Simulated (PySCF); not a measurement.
Core levels of `[CH]#[Mo]([F])([F])[F]`, CHF$_{3}$Mo

Bonds: Mo1-C2 1.699 Å, Mo1-F4 1.845 Å, Mo1-F5 1.845 Å, Mo1-F6 1.846 Å. C2 carries H3.

Calculated values (PySCF 2.14 with density-fitted X2C routines): core levels, PBE0/pcJ-1 (dyall-v2z on Mo), gas phase, Gaussian nuclear model, structure from PBE0-D3(BJ)/def2-SVP.

Spinor energies are not binding energies: they lack relaxation and carry the functional's self-interaction error, while the splittings of deep shells compare well with spectra.

**Question.** List the spinor energies −ε of Mo1 between 25 eV and 9 keV with their spin–orbit splittings (2c X2C, spin–orbit coupling included (SNSO)).

**Answer.** 
```tsv
shell	−ε (eV)	splitting (eV)
2s	2830.4	
2p1/2	2601.7	106.32
2p3/2	2495.3	
3s	493.9	
3p1/2	406.6	17.76
3p3/2	388.8	
3d3/2	234.73	3.30
3d5/2	231.44	
4s	72.65	
4p1/2	47.18	2.52
4p3/2	44.66
```

**Question.** What binding energies does ΔSCF with one localised hole give?

**Answer.** 
```json
{"atom": "Mo1", "line": "3d5/2", "binding energy (eV)": "238.43", "−ε less binding energy (eV)": "-6.99", "partner line (eV)": "3d3/2 241.73"}
```

−ε falls short of the binding energy where the functional's self-interaction lifts the orbital by more than relaxation lowers the ion. The partner line adds the orbital splitting. Absolute values are off by a few eV, shifts between compounds are better.

Timing: the PySCF run behind this (6 atoms in its input) needed 1.9 min of wall time on one thread of Arm Neoverse V1, with a peak memory of 1.1 GiB. The host was shared with other jobs.
